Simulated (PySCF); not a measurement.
Species: C4H8GeO.
Geometry (PBE0-D3(BJ)/def2-SVP, Å), atoms numbered from 1 in this order:
```
atom  x, y, z in Å
C1     2.299    1.004   -0.342
C2     1.734   -0.138    0.064
C3     0.290   -0.396    0.031
C4    -0.225   -1.566    0.459
O5    -0.431    0.634   -0.455
Ge6   -2.226    0.629   -0.597
H7     1.684    1.819   -0.730
H8     3.381    1.147   -0.297
H9     2.348   -0.955    0.453
H10   -1.296   -1.781    0.444
H11    0.437   -2.345    0.838
H12   -2.831    0.446    0.805
H13   -2.519    2.012   -1.184
H14   -2.646   -0.511   -1.539
```

Level of theory: PySCF 2.14.0, density-fitted response routines, TDDFT wB97X-D/def2-SVPD, vertical, gas phase, core orbitals frozen in the response. The wB97X-D/def2-SVPD calculation is non-relativistic and has no spin–orbit coupling, an omission that weighs most on germanium.

Transition dipole moments from the ground state, in atomic units and in the frame of the coordinates above (overall signs are arbitrary), for the states with f of 0.002 or more among the lowest 10:

```tsv
state	E (hartree)	μx	μy	μz
S1	0.2056	-1.012	-1.374	0.459
S3	0.2373	0.031	-0.111	-0.276
S4	0.2521	0.919	0.504	-0.117
S6	0.2609	0.016	-0.065	-0.164
S8	0.2774	0.544	-0.278	0.107
S9	0.2788	0.004	0.148	0.456
S10	0.2874	-0.011	0.128	0.323
```

(1) What oscillator strength does each state have?

(2) The point group is Cs. Which irreducible representation does each state belong to?

(3) What angle do the transition dipoles of S3 and S4 make?

(4) What peak molar absorption coefficient would the strongest computed level give as a lone Gaussian band 0.3 eV wide at half height?

## Answers

(1) f = (2/3) ΔE |μ|² with ΔE in hartree (27.2114 eV).

```
state  |μ|² (au)  |μ| (D)      f
   S1      3.123     4.49  0.428
   S3      0.089     0.76  0.014
   S4      1.113     2.68  0.187
   S6      0.031     0.45  0.005
   S8      0.385     1.58  0.071
   S9      0.230     1.22  0.043
  S10      0.121     0.88  0.023
```

(2) Polarised normal to the mirror plane, so A″: S3, S6, S9 and S10. Polarised in the mirror plane, so A′: S1, S4 and S8.

(3) |cos θ| = |μa·μb| / (|μa| |μb|) = 0.01, so θ ≈ 89° (taken between 0 and 90°, since the signs are arbitrary).

(4) ε(max) = 2.175×10⁸ f / FWHM, with the width in cm⁻¹. S1: 2.175×10⁸ × 0.4281 / 2420 ≈ 38000 L mol⁻¹ cm⁻¹.

The vertical ionisation energy (ΔSCF) is 8.31 eV, 0.48 eV above S10.

One conformer stands for the species.

Cost: the TDDFT wB97X-D/def2-SVPD run behind this (14 atoms in its input) took 55 s of wall time on one thread (processor not recorded).
